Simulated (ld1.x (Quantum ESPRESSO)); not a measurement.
# Sb (Z = 51): TM pseudisation with BP86, scalar-relativistic reference atom.

Input for ld1.x (Quantum ESPRESSO) 7.5:

```
&input
   title='Sb', zed=51., rel=1, dft='BP', iswitch=3,
   config='[Kr] 4d10 5s2 5p1',
   nld=3, rlderiv=1.40, eminld=-14.0, emaxld=5.0, deld=0.04
 /
 &inputp
   pseudotype=2, tm=.true., lloc=-1, rcloc=1.20,
   nlcc=.false.,
   file_pseudopw='Sb.UPF', file_wfcaegen='ae.wfc', file_wfcncgen='nc.wfc', file_beta='beta', file_chi='chi'
 /
3
4S  1  0   2.00   0.00  1.00  1.00  0.0
4P  2  1   6.00   0.00  1.25  1.25  0.0
4D  3  2  10.00   0.00  1.30  1.30  0.0
 &test
   configts(1)='4s2 4p6 4d10 5s2 5p1'
 /
```

Command:

```bash
ld1.x < Sb.in > Sb.out
```

Output (shortened: banner, matrices, multipoles, cross overlaps and the repeated all-electron block are left out):

```
Program LD1 v.7.5
     --------------------------- All-electron run ----------------------------

     Sb
     scalar relativistic calculation

     atomic number is 51.00
     dft =BP   lsd =0 sic =0 latt =0  beta=0.20 tr2=1.0E-14
     Exchange-correlation= BP
                           (   1   1   1   1   0   0   0)
     mesh =1243 r(mesh) =  98.80758 a.u. xmin = -7.00 dx = 0.01250
     1 Ry =  13.60569312 eV, c = 137.03599908

     n l     nl                  e(Ry)          e(Ha)          e(eV)
     1 0     1S 1( 2.00)     -2229.2257     -1114.6128    -30330.1606
     2 0     2S 1( 2.00)      -340.3804      -170.1902     -4631.1114
     2 1     2P 1( 6.00)      -305.7184      -152.8592     -4159.5108
     3 0     3S 1( 2.00)       -67.8355       -33.9177      -922.9485
     3 1     3P 1( 6.00)       -56.5372       -28.2686      -769.2276
     4 0     4S 1( 2.00)       -12.3025        -6.1513      -167.3843
     4 1     4P 1( 6.00)        -8.8429        -4.4214      -120.3133
     3 2     3D 1(10.00)       -39.2954       -19.6477      -534.6408
     4 2     4D 1(10.00)        -3.8185        -1.9093       -51.9537
     5 0     5S 1( 2.00)        -2.1780        -1.0890       -29.6328
     5 1     5P 1( 1.00)        -1.4897        -0.7449       -20.2684

     final scf error:  5.3E-15 reached in  23 iterations

     Etot =  -12963.413563 Ry,   -6481.706781 Ha, -176376.226763 eV

     Ekin =   13558.684356 Ry,    6779.342178 Ha,  184475.298505 eV
     Encl =  -31284.469938 Ry,  -15642.234969 Ha, -425646.897490 eV
     Eh   =    5103.876029 Ry,    2551.938014 Ha,   69441.770984 eV
     Exc  =    -341.504010 Ry,    -170.752005 Ha,   -4646.398762 eV

     normalization and overlap integrals

     s(1S/1S) =  1.000000  <r> =   0.0284  <r2> =    0.0011  r(max) =   0.0184
     s(2S/2S) =  1.000000  <r> =   0.1226  <r2> =    0.0177  r(max) =   0.1034
     s(2P/2P) =  1.000000  <r> =   0.1071  <r2> =    0.0140  r(max) =   0.0826
     s(3S/3S) =  1.000000  <r> =   0.3305  <r2> =    0.1249  r(max) =   0.2991
     s(3P/3P) =  1.000000  <r> =   0.3288  <r2> =    0.1254  r(max) =   0.2918
     s(4S/4S) =  1.000000  <r> =   0.7905  <r2> =    0.7066  r(max) =   0.7266
     s(4P/4P) =  1.000000  <r> =   0.8518  <r2> =    0.8283  r(max) =   0.7639
     s(3D/3D) =  1.000000  <r> =   0.3054  <r2> =    0.1106  r(max) =   0.2449
     s(4D/4D) =  1.000000  <r> =   1.0254  <r2> =    1.2393  r(max) =   0.8442
     s(5S/5S) =  1.000000  <r> =   2.0858  <r2> =    4.8924  r(max) =   1.8325
     s(5P/5P) =  1.000000  <r> =   2.4835  <r2> =    6.9620  r(max) =   2.1558

     ------------------------ End of All-electron run ------------------------

     --------------------- Generating NC pseudopotential ---------------------

      Generating local potential from pseudized AE potential:
      Matching radius rcloc =   1.2000

      Local pseudo, rcloc= 1.213 Estimated cut-off energy=    16.49 Ry

      Wfc   4S  rcut= 0.993  Using Troullier-Martins method

      Wfc   4P  rcut= 1.244  Using Troullier-Martins method

      Wfc   4D  rcut= 1.308  Using Troullier-Martins method

     ------------------- End of pseudopotential generation -------------------

     Computing logarithmic derivative in   1.40066
     Message from routine run_pseudo:
     Warning: convergence not achieved
     Computing logarithmic derivative in   1.40066
     Computing the partial wave expansion
     R is outside the sphere for l=    0 j= 0.00
     R is outside the sphere for l=    1 j= 0.00
     R is outside the sphere for l=    2 j= 0.00

     ---------------------- Testing the pseudopotential ----------------------

     Sb
     scalar relativistic calculation

     atomic number is 51.00   valence charge is 23.00
     dft =BP   lsd =0 sic =0 latt =0  beta=0.20 tr2=1.0E-14
     mesh =1243 r(mesh) =  98.80758 xmin = -7.00 dx = 0.01250

     n l     nl             e AE (Ry)        e PS (Ry)    De AE-PS (Ry)
     1 0     4S   1( 2.00)      -12.30252      -12.30263        0.00010
     2 1     4P   1( 6.00)       -8.84286       -8.84288        0.00002
     3 2     4D   1(10.00)       -3.81853       -3.81855        0.00003
     2 0     5S   1( 2.00)       -2.17797       -2.15793       -0.02005  !
     3 1     5P   1( 1.00)       -1.48970       -1.48677       -0.00293

     eps = 6.2E-12  iter =201

     Etot =  -12963.413563 Ry,   -6481.706781 Ha, -176376.226763 eV
     Etotps =  -477.211164 Ry,    -238.605582 Ha,   -6492.788646 eV

     Ekin =     173.158749 Ry,      86.579375 Ha,    2355.944801 eV
     Encl =    -984.682340 Ry,    -492.341170 Ha,  -13397.285746 eV
     Ehrt =     366.829596 Ry,     183.414798 Ha,    4990.970914 eV
     Ecxc =     -37.260357 Ry,     -18.630178 Ha,    -506.952978 eV
     Epseu=       4.743188 Ry,       2.371594 Ha,      64.534363 eV

     ---------------------- End of pseudopotential test ----------------------
```

Generation and configuration tests took about 3.2 s on one core of a shared server CPU.
